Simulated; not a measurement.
A set of 12 reactions (ligand exchange), with CCSD(T)/CBS values in kJ/mol:

| reaction | ΔE |
| --- | --- |
| `C=C=C[CH2][GeH3]` + `O=CO` → `O=C[O][GeH3]` + `C=C=CC` | -46.6 |
| `[NH2][GeH2][NH][SiH](N)F` + PH₃ → `N[SiH](F)P` + `[NH2][GeH2][NH2]` | 72.1 |
| `CB(F)[SiH2]O` + `C=N` → `C=NB(C)F` + `O[SiH3]` | -113.0 |
| `[Br][Cd][Br]` + NH₃ → `[NH2][Cd][Br]` + HBr | 154.9 |
| `F[CH2][SnH2][SiH3]` + `N=C(F)F` → `FC(F)=N[SiH3]` + `F[CH2][SnH3]` | -16.1 |
| `[CH3][Al]([F])[CH2][SiH3]` + `O=CO` → `O=CO[SiH3]` + `[CH3][Al]([CH3])[F]` | -69.2 |
| `[F][Al]([SH])[SH]` + `BN` → `B[NH][Al]([F])[SH]` + H₂S | 40.5 |
| `N#[C][Ge]([F])([Cl])[Cl]` + H–F → `N#[C][Ge]([F])([F])[Cl]` + HCl | 12.9 |
| `[CH3][In]([OH])[F]` + H₂Se → `[CH3][In]([F])[SeH]` + H₂O | -90.0 |
| `FC[SiH2]Br` + `[NH2][AlH2]` → `[AlH2][NH][SiH2]Br` + `CF` | -87.7 |
| `C[Si]([SiH3])(Cl)Cl` + `CNB[SiH3]` → `CN([SiH3])B[SiH3]` + `C[SiH](Cl)Cl` | -29.4 |
| `[F][Al]([SH])[SH]` + HBr → `[F][Al]([SH])[Br]` + H₂S | -49.0 |

Program: an electronic-structure code. Geometries: PBE0-D4/def2-TZVP. ΔE: electronic, gas phase. CCSD(T)/CBS is the MP2 limit (def2-TZVPP, def2-QZVPP) plus CCSD(T) − MP2 in def2-TZVPP, frozen cores. This one scheme is used for every species. Functionals use def2-TZVPP. B3LYP here is the variant with VWN-RPA as its local correlation; programs differ in this. Elements past krypton have def2 core potentials. For Br, Cd, Ge, In, Se, Sn outer-core shells are correlated without core-valence functions, which leaves a few kJ/mol of doubt a bond. Scalar relativity is left out up to krypton. One conformer a species, not always the lowest. Close contacts that the SMILES don't draw, and that count in the energies: H···Al 2.02 Å in `B[NH][Al]([F])[SH]`.

Q: Give the mean, mean absolute and largest difference (level minus CCSD(T)/CBS, kJ/mol) for: PBE-D4, r2SCAN-D4, PBE0-D4, B3LYP-D4, ωB97M-V, PBE, PBE0, HF/def2-TZVPP, MP2/def2-TZVPP, SCS-MP2/def2-TZVPP, HF/def2-QZVPP, MP2/def2-QZVPP, HF/CBS(def2), CCSD/CBS(def2). (An estimate is asked.)

A: The calculation gave: 
| level | mean | mean absolute | largest |
| --- | --- | --- | --- |
| PBE-D4 | 4.0 | 8.7 | 22.4 |
| r2SCAN-D4 | -0.5 | 4.4 | 9.5 |
| PBE0-D4 | 3.2 | 6.0 | 16.1 |
| B3LYP-D4 | -0.4 | 3.8 | -8.0 |
| ωB97M-V | -0.7 | 2.8 | -6.8 |
| PBE | 3.5 | 9.7 | 24.8 |
| PBE0 | 2.6 | 6.2 | 17.9 |
| HF/def2-TZVPP | -4.2 | 13.3 | 34.3 |
| MP2/def2-TZVPP | -3.0 | 4.3 | -11.9 |
| SCS-MP2/def2-TZVPP | -3.8 | 5.8 | -11.3 |
| HF/def2-QZVPP | -5.1 | 13.8 | 33.5 |
| MP2/def2-QZVPP | -2.6 | 3.8 | -9.0 |
| HF/CBS(def2) | -5.3 | 13.9 | 33.4 |
| CCSD/CBS(def2) | -0.3 | 1.5 | 5.4 |

The largest T1 diagnostic in the set is 0.016, for `O=CO` (customary mark 0.02).

CCSD(T)/CBS is a level of theory with its own doubt, and the functionals carry their triple-zeta basis error, so these figures describe this set and don't rank the functionals.

Wall times of runs on species here (2 to 15 atoms): PBE-D4/def2-TZVPP single point (44 runs), 0.2 to 9.5 s each on 2 to 4 threads, plus one NVIDIA H100 GPU for 2 of the runs; B3LYP-D4/def2-TZVPP single point (44 runs), 0.25 to 36 s each on 2 to 4 threads, plus one NVIDIA H100 GPU for 2 of the runs; B97M-V/def2-TZVPP single point (38 runs), 0.45 to 29 s each on 2 to 4 threads; CCSD(T)/def2-QZVPP single point (14 runs), 0.75 s to 8 min each on 2 threads, plus one NVIDIA H100 GPU for one of the runs; MP2/def2-QZVPP single point (30 runs), 4.3 to 47 s each on 2 to 4 threads, plus one NVIDIA H100 GPU for 2 of the runs; PBE0-D4/def2-TZVP vibrational analysis (37 runs), 0.8 s to 3.6 min each on 2 to 4 threads. They ran on various AMD EPYC, Arm Neoverse and Intel Xeon processors (where recorded). Some hosts and some GPUs were shared, and the program was a development build.
